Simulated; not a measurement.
The numbers below are computed, except where a source is named.
Species: U LXXI. Configuration: [Ar] 3d4.

Code: a radial shooting solver on a logarithmic mesh with Libxc functionals. Model: scalar-relativistic Kohn-Sham, PBE, spin-polarised, spherical densities, finite nucleus; open shells are filled with parallel spins first (spin-orbit coupling, left out, can overturn this in heavy ions); Fermi nuclear charge, rms radius 5.8571 fm.

Energy parts (hartree):
total: -22575.1034
kinetic: 27317.8985
electron-nucleus: -52184.4597
Hartree: 2559.5696
exchange-correlation: -268.1118

Orbitals (lengths in bohr, moments of r in powers of bohr; r(max) is where P^2 peaks; r(90%) holds 90 % of the orbital's charge):
orbital	occ.	eigenvalue (hartree)	r(max)	<r>	r(90%)	<r^2>
1s up	1	-4460.782	0.008131	0.01366	0.0253	0.0002619
1s down	1	-4460.770	0.008131	0.01366	0.0253	0.0002619
2s up	1	-993.0230	0.04821	0.05705	0.0890	0.003872
2s down	1	-992.0969	0.04819	0.05701	0.0890	0.003866
2p up	3	-859.2121	0.04114	0.05305	0.0867	0.003444
2p down	3	-858.4207	0.04111	0.05299	0.0866	0.003437
3s up	1	-378.0467	0.1333	0.1417	0.207	0.02296
3s down	1	-376.8778	0.1333	0.1419	0.207	0.02302
3p up	3	-339.9207	0.1347	0.1438	0.214	0.02394
3p down	3	-338.7832	0.1348	0.1440	0.214	0.02402
3d up	4	-311.2426	0.1086	0.1289	0.197	0.01919
3d down	0	-309.7987	0.1087	0.1291	0.197	0.01928

The highest occupied level is 3d up at -8469.3 eV. The density falls to 0.001 e/bohr^3 at r = 0.48 bohr.

Timing: the run behind this needed 0.13 s (wall time) on one thread (processor not recorded).
